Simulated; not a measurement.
Values are calculated unless marked as measured or tabulated.
Polarisability of the chromium ion Cr3+, [Ar] 3d3, at imaginary frequency. Level of theory: non-relativistic Kohn-Sham, LB94 model potential, spin-polarised, spherical densities, point nucleus; open shells are filled with parallel spins first (a radial shooting solver on a logarithmic mesh with Libxc functionals). Response by self-consistent Sternheimer equations with the Hartree and adiabatic LDA kernel.

w (hartree)  alpha1(iw) (bohr^3)
0.00266                    2.090
0.0143                     2.090
0.0360                     2.088
0.0697                     2.083
0.118                      2.071
0.186                      2.043
0.280                      1.989
0.413                      1.893
0.605                      1.737
0.892                      1.507
1.35                       1.199
2.12                      0.8228
3.59                      0.4465
6.94                      0.1713
17.5                     0.03819

Static values: alpha1 = 2.090 bohr^3 (0.3098 angstrom^3; uncoupled 2.737). C6 = 5.351, triple-dipole C9 = 7.793 atomic units. One-pole (London) frequency 4 C6 / (3 alpha1^2) = 1.633 hartree, against 1.819 for minus the highest occupied eigenvalue.

Timing: the calculation behind this took 1 s (wall time) on one thread (processor not recorded).
